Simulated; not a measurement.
Results of a calculation; reference values are marked as such.
Species: Fl I. Configuration: [Rn] 5f14 6d10 7s2 7p2 (a chosen configuration; the ground configuration is not known). Code: a radial shooting solver on a logarithmic mesh with Libxc functionals. Model: Dirac Kohn-Sham, PBEsol, spin-unpolarised, spherical densities, finite nucleus; open shells fill j = l - 1/2 first; Fermi nuclear charge, rms radius 6.1 fm (estimated from 0.836 A^(1/3) + 0.57 fm).

Unscreened Slater integrals over Kohn-Sham orbitals (eV). Large and small components are both included. Empty in this configuration: 7p3/2.

\begin{tabular}{lr}
integral & value \\ \hline
F0(7p1/2,7p1/2) & 8.8022 \\
F0(7p1/2,6d5/2) & 10.565 \\
G3(7p1/2,6d5/2) & 2.3374 \\
F0(7p1/2,7s1/2) & 9.7390 \\
G1(7p1/2,7s1/2) & 6.3092 \\
F0(7p1/2,6d3/2) & 10.718 \\
G1(7p1/2,6d3/2) & 2.7622 \\
F0(7p1/2,7p3/2) & 6.7260 \\
G2(7p1/2,7p3/2) & 2.7140 \\
F0(6d5/2,6d5/2) & 15.220 \\
F2(6d5/2,6d5/2) & 8.0515 \\
F4(6d5/2,6d5/2) & 5.3919 \\
F0(6d5/2,7s1/2) & 12.496 \\
G2(6d5/2,7s1/2) & 4.4980 \\
F0(6d5/2,6d3/2) & 15.785 \\
F2(6d5/2,6d3/2) & 8.3372 \\
G2(6d5/2,6d3/2) & 8.2819 \\
G4(6d5/2,6d3/2) & 5.5621 \\
F0(6d5/2,7p3/2) & 7.3379 \\
F2(6d5/2,7p3/2) & 2.0070 \\
G1(6d5/2,7p3/2) & 0.83410 \\
G3(6d5/2,7p3/2) & 0.64614 \\
F0(7s1/2,7s1/2) & 11.095 \\
F0(7s1/2,6d3/2) & 12.760 \\
G2(7s1/2,6d3/2) & 3.9327 \\
F0(7s1/2,7p3/2) & 7.0858 \\
G1(7s1/2,7p3/2) & 2.4704 \\
F0(6d3/2,6d3/2) & 16.427 \\
F2(6d3/2,6d3/2) & 8.7377 \\
F0(6d3/2,7p3/2) & 7.3853 \\
F2(6d3/2,7p3/2) & 1.8357 \\
G1(6d3/2,7p3/2) & 0.59691 \\
G3(6d3/2,7p3/2) & 0.49817 \\
F0(7p3/2,7p3/2) & 5.6794 \\
F2(7p3/2,7p3/2) & 2.8979 \\
\end{tabular}

Run time: the calculation behind this took 0.3 s (wall time) on one thread (processor not recorded).
